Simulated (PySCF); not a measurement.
Species: C6H9BGeO3.
Numbering: `[OH:1][B:2]([OH:3])[c:4]1[cH:5][cH:6][c:7]([O:8][GeH3:9])[cH:10][cH:11]1` (hydrogens: H12 on O1; H13 on O3; H14 on C5; H15 on C6; H16, H17, H18 on Ge9; H19 on C10; H20 on C11)

The calculation used PBE0-D3(BJ)/def2-SVP geometry optimisation, gas phase (PySCF).

Task: List the bond lengths, angles and torsions at this level.

Result: 
| bond | length (pm) | order |
| --- | --- | --- |
| O1–B2, B2–O3 | 136.8 | single |
| B2–C4 | 155.8 | single |
| C4–C5, C4–C11 | 140.4 | aromatic |
| C5–C6, C10–C11 | 138.9 | aromatic |
| C6–C7, C7–C10 | 140.2 | aromatic |
| C7–O8 | 134.6 | single |
| O8–Ge9 | 180.0 | single |
| O1–H12, O3–H13 | 96.1 | single |
| C5–H14, C11–H20 | 109.3 | single |
| C6–H15, C10–H19 | 109.3 | single |
| Ge9–H16, Ge9–H17, Ge9–H18 | 153.6 | single |

Bonds in one row agree within 1 pm and their mean is given. Orders are formal, as drawn. A selection of angles:
| angle | degrees |
| --- | --- |
| B2–O1–H12 | 115.4 |
| O1–B2–O3 | 123.4 |
| O1–B2–C4 | 118.3 |
| B2–C4–C5 | 121.2 |
| C5–C4–C11 | 117.4 |
| C4–C5–C6 | 121.7 |
| C4–C5–H14 | 119.1 |
| C6–C5–H14 | 119.2 |
| C5–C6–C7 | 120.0 |
| C5–C6–H15 | 119.7 |
| C7–C6–H15 | 120.3 |
| C6–C7–O8 | 123.5 |
| C6–C7–C10 | 119.1 |
| O8–C7–C10 | 117.4 |
| C7–O8–Ge9 | 125.4 |
| O8–Ge9–H16 | 109.1 |
| O8–Ge9–H17 | 102.5 |
| H16–Ge9–H17 | 112.2 |
| C7–C10–H19 | 118.1 |
| C11–C10–H19 | 121.7 |
| H13–O3–B2 | 115.3 |

Dihedral angles: O1–B2–C4–C5 179° (antiperiplanar); C6–C7–O8–Ge9 2° (synperiplanar); H12–O1–B2–O3 0° (synperiplanar); H13–O3–B2–O1 0° (synperiplanar).

B2 (three-coordinate boron) is planar (angles 123.4°, 118.3° and 118.3°, sum 360.0°, 0.00 Å off the plane of its three neighbours). O8 (oxygen bonded to C and Ge) is bent (angle 125.4°). Ge9 (germanium bonded to O and 3 H) is distorted tetrahedral (angles from 102.5° to 112.4°). The 11 heavy atoms lie in one plane (0.009 Å rms). O1 (boron-bound oxygen) is bent (angle 115.4°). Of the pairs four or more bonds apart, O3···H14 is among the closest relative to their van der Waals radii: 2.57 Å, 94 % of the sum of Bondi's values. The 6-membered ring C4–C5–C6–C7–C10–C11 has internal angles of 117.4° to 121.7° (sum 720°, against 720° for a flat polygon); it is planar, 0.00 Å rms from its mean plane, widest ring torsion 0°.

No PBE0-D3(BJ)/def2-SVP frequencies stand behind this structure, so it isn't proved a minimum. One conformer, not necessarily the lowest (H–O1–B2–O3 0°, O1–B2–O3–H 0°, C6–C7–O8–Ge9 2°).

Time and hardware: the PBE0-D3(BJ)/def2-SVP geometry optimisation behind this (20 atoms in its input) took 2.3 min of wall time on one thread (processor not recorded).
